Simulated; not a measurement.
All-electron atom: Mt I in [Hg] 5f14 6p5 6d7 7s2 7d1 (a chosen configuration; the ground configuration is not known). All-electron calculation, scalar-relativistic Kohn-Sham, LDA (Slater exchange, Perdew-Wang correlation), spin-polarised, spherical densities, point nucleus; open shells are filled with parallel spins first (spin-orbit coupling, left out, can overturn this in heavy ions). Program: a radial shooting solver on a logarithmic mesh with Libxc functionals.

Normalised radial functions P(r) = r R(r), r in bohr:

r	6p down	6d up	7s down
0.0004619	0.0016	0.0000	0.0332
0.0005508	0.0021	0.0000	0.0365
0.0006567	0.0028	0.0000	0.0399
0.0007831	0.0036	0.0000	0.0435
0.0009413	0.0048	0.0000	0.0474
0.001122	0.0063	0.0000	0.0512
0.001338	0.0082	0.0001	0.0549
0.001596	0.0107	0.0001	0.0585
0.001903	0.0139	0.0001	0.0617
0.002269	0.0181	0.0002	0.0643
0.002706	0.0235	0.0003	0.0661
0.003227	0.0303	0.0005	0.0666
0.003879	0.0394	0.0008	0.0652
0.004625	0.0504	0.0012	0.0617
0.005515	0.0640	0.0019	0.0555
0.006577	0.0805	0.0029	0.0459
0.007842	0.1002	0.0045	0.0328
0.009352	0.1228	0.0070	0.0158
0.01115	0.1478	0.0107	-0.0048
0.0133	0.1737	0.0161	-0.0280
0.01598	0.1990	0.0245	-0.0530
0.01906	0.2174	0.0359	-0.0747
0.02273	0.2244	0.0516	-0.0900
0.0271	0.2132	0.0723	-0.0943
0.03232	0.1771	0.0984	-0.0828
0.03853	0.1112	0.1288	-0.0529
0.04595	0.0159	0.1606	-0.0058
0.05479	-0.0991	0.1883	0.0510
0.06586	-0.2165	0.2032	0.1049
0.07853	-0.2913	0.1923	0.1308
0.09365	-0.2917	0.1463	0.1135
0.1117	-0.1926	0.0609	0.0470
0.1332	-0.0024	-0.0554	-0.0523
0.1588	0.2233	-0.1764	-0.1444
0.1893	0.3883	-0.2609	-0.1779
0.2258	0.3937	-0.2652	-0.1189
0.2714	0.1833	-0.1581	0.0278
0.3236	-0.1600	0.0332	0.1792
0.3859	-0.4798	0.2459	0.2470
0.4601	-0.5933	0.3890	0.1710
0.5487	-0.4034	0.3868	-0.0278
0.6543	0.0349	0.2189	-0.2487
0.7802	0.5456	-0.0691	-0.3684
0.9303	0.9330	-0.3905	-0.3116
1.118	1.0823	-0.6669	-0.0753
1.333	0.9854	-0.8148	0.2340
1.59	0.7473	-0.8345	0.5175
1.896	0.4798	-0.7491	0.6960
2.261	0.2611	-0.6008	0.7393
2.696	0.1193	-0.4331	0.6635
3.215	0.0448	-0.2796	0.5133
3.834	0.0135	-0.1600	0.3425
4.608	0.0029	-0.0774	0.1899
5.495	0.0005	-0.0332	0.0911
6.552	0.0001	-0.0120	0.0364
7.813	0.0000	-0.0036	0.0118
9.316	0.0000	-0.0008	0.0030
11.11	0.0000	-0.0001	0.0006
13.25	0.0000	0.0000	0.0001
15.8	0.0000	0.0000	0.0000
18.99	0.0000	0.0000	0.0000
22.64	0.0000	0.0000	0.0000
27	0.0000	0.0000	0.0000
32.19	0.0000	0.0000	0.0000

6p down: eigenvalue -58.486 eV, 4 radial nodes at r = 0.0471, 0.133, 0.299, 0.646 bohr, <r> = 1.24 bohr, 90 % of the charge inside 1.78 bohr. 6d up: eigenvalue -14.046 eV, 3 radial nodes at r = 0.123, 0.315, 0.751 bohr, <r> = 1.82 bohr, 90 % of the charge inside 2.74 bohr. 7s down: eigenvalue -13.312 eV, 6 radial nodes at r = 0.0107, 0.0468, 0.122, 0.263, 0.537, 1.17 bohr, <r> = 2.52 bohr, 90 % of the charge inside 3.65 bohr.

The run behind this needed 0.58 s of wall time on one thread (processor not recorded).
